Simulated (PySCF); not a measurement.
Compound: RuCp(CO)2(OH), C7H6O3Ru (singlet state).
Bonds: Ru1–C2, Ru1–C3, Ru1–C4, Ru1–C5, Ru1–C6, Ru1–C12, Ru1–C14, Ru1–O16, C2–C3, C2–C6, C3–C4, C4–C5, C5–C6, C12–O13, C14–O15. Hydrogens: H7 on C2; H8 on C3; H9 on C4; H10 on C5; H11 on C6; H17 on O16.

Method: PySCF 2.14.0, PBE0-D3(BJ)/def2-SVP geometry optimisation, gas phase, def2 core potentials past Kr; density fitting, grid level 1; the optimiser is geomeTRIC in internal coordinates, started from a GFN2-xTB structure with every atom displaced at random (about 0.03 Å).

Step 5: E = -16056.6531 eV
```
atom  x, y, z in Å  |  force x, y, z in eV/Å
Ru1     0.0352    0.0080   -0.6114   -0.086  -0.049  -0.078
C2      0.7106   -0.9837    1.3074   -0.040  -0.005  -0.003
C3     -0.7128   -1.0053    1.2927    0.028   0.004  -0.034
C4     -1.1956    0.3217    1.2681    0.001   0.115   0.043
C5     -0.0538    1.2017    1.2723   -0.043  -0.002   0.014
C6      1.1134    0.3946    1.3025    0.023   0.030  -0.007
H7      1.3632   -1.8533    1.3416    0.017   0.012  -0.018
H8     -1.3332   -1.8938    1.1988    0.015  -0.071   0.018
H9     -2.2400    0.6314    1.2508    0.026  -0.045   0.002
H10    -0.0826    2.2899    1.2936    0.003   0.000   0.000
H11     2.1383    0.7621    1.3310    0.007  -0.007   0.013
C12     1.5297    0.0309   -1.7061    0.013   0.004   0.005
O13     2.4761    0.0734   -2.3542   -0.006  -0.015   0.026
C14    -0.8652    1.1892   -1.7222    0.052  -0.014   0.028
O15    -1.4488    1.9386   -2.3639   -0.016   0.040  -0.022
O16    -0.7802   -1.5932   -1.5434    0.013   0.011   0.003
H17    -0.6827   -1.5129   -2.4973   -0.007  -0.006   0.011
```

Step 6: E = -16056.6557 eV
```
atom  x, y, z in Å  |  force x, y, z in eV/Å
Ru1     0.0293    0.0084   -0.6149   -0.066   0.003  -0.006
C2      0.7116   -0.9807    1.3020   -0.004  -0.009  -0.006
C3     -0.7110   -1.0061    1.2937    0.019  -0.002  -0.034
C4     -1.1963    0.3210    1.2745   -0.024   0.014   0.000
C5     -0.0584    1.2024    1.2742    0.034   0.019  -0.020
C6      1.1117    0.3984    1.2976    0.010   0.027  -0.016
H7      1.3669   -1.8487    1.3249    0.015   0.010   0.001
H8     -1.3262   -1.8989    1.2020    0.006  -0.040   0.017
H9     -2.2410    0.6252    1.2570   -0.015  -0.019   0.014
H10    -0.0896    2.2906    1.2909    0.002   0.000   0.013
H11     2.1367    0.7666    1.3205   -0.001   0.000   0.016
C12     1.5302    0.0263   -1.7003   -0.122  -0.012   0.085
O13     2.4848    0.0602   -2.3343    0.113   0.000  -0.063
C14    -0.8650    1.1962   -1.7237    0.090  -0.064   0.038
O15    -1.4403    1.9525   -2.3641   -0.049   0.077  -0.047
O16    -0.7826   -1.5942   -1.5426   -0.006  -0.011   0.008
H17    -0.6894   -1.5197   -2.4971    0.000   0.007   0.001
```

Step 7: E = -16056.6576 eV
```
atom  x, y, z in Å  |  force x, y, z in eV/Å
Ru1     0.0225    0.0088   -0.6185   -0.038   0.027   0.045
C2      0.7135   -0.9773    1.2959    0.027   0.001  -0.009
C3     -0.7083   -1.0078    1.2935    0.013  -0.008  -0.017
C4     -1.1979    0.3188    1.2797   -0.055  -0.052  -0.033
C5     -0.0631    1.2031    1.2743    0.055   0.023  -0.038
C6      1.1101    0.4032    1.2916   -0.010   0.003  -0.018
H7      1.3728   -1.8424    1.3102    0.012   0.005   0.014
H8     -1.3170   -1.9067    1.2067    0.001   0.004   0.011
H9     -2.2448    0.6163    1.2655   -0.002  -0.004   0.019
H10    -0.0965    2.2913    1.2893   -0.004   0.000   0.018
H11     2.1347    0.7726    1.3116   -0.006   0.008   0.012
C12     1.5291    0.0209   -1.6941   -0.126  -0.030   0.082
O13     2.4931    0.0460   -2.3141    0.116   0.011  -0.074
C14    -0.8620    1.2030   -1.7275    0.063  -0.034   0.013
O15    -1.4272    1.9688   -2.3664   -0.033   0.050  -0.029
O16    -0.7884   -1.5954   -1.5412   -0.016  -0.018   0.010
H17    -0.6992   -1.5238   -2.4961    0.002   0.013  -0.006
```

Q: Estimate the geometry and energy of step 8. (The exact step hangs on the optimiser's Hessian estimate; all steps are aligned on step 7, rigid shifts and turns removed.)

A: E = -16056.6591 eV, largest force 0.099 eV/Å
```
atom  x, y, z in Å  |  force x, y, z in eV/Å
Ru1     0.0159    0.0090   -0.6213   -0.012   0.032   0.062
C2      0.7168   -0.9742    1.2905    0.036   0.014  -0.013
C3     -0.7045   -1.0104    1.2929    0.009  -0.018   0.006
C4     -1.1999    0.3147    1.2828   -0.037  -0.079  -0.046
C5     -0.0680    1.2034    1.2726    0.036   0.014  -0.037
C6      1.1082    0.4081    1.2855   -0.012  -0.010  -0.014
H7      1.3807   -1.8359    1.3000    0.006   0.002   0.019
H8     -1.3070   -1.9145    1.2121   -0.005   0.030   0.001
H9     -2.2486    0.6055    1.2740   -0.003   0.010   0.018
H10    -0.1043    2.2915    1.2885   -0.009  -0.001   0.016
H11     2.1318    0.7802    1.3047   -0.007   0.014   0.004
C12     1.5270    0.0142   -1.6885   -0.047  -0.040   0.029
O13     2.4994    0.0323   -2.2969    0.045   0.016  -0.035
C14    -0.8568    1.2101   -1.7325    0.018   0.019  -0.008
O15    -1.4110    1.9858   -2.3704    0.001  -0.004   0.003
O16    -0.7970   -1.5961   -1.5393   -0.019  -0.010   0.003
H17    -0.7111   -1.5243   -2.4945    0.000   0.011  -0.006
```

The energy changes by -0.0015 eV. The first-order estimate −F·Δx gives -0.0016 eV and the mean of the old and new forces, exact on a quadratic surface, -0.0011 eV. The step makes an angle of 83° with the force vector and moves no atom by more than 0.024 Å.

The cost below is that of the whole optimisation. Hardware: one thread, Arm Neoverse V1 (aarch64), shared host with 32 logical CPUs at a one-minute load of 14. Cost: 10 min of wall time, 0.97 GiB resident at most.
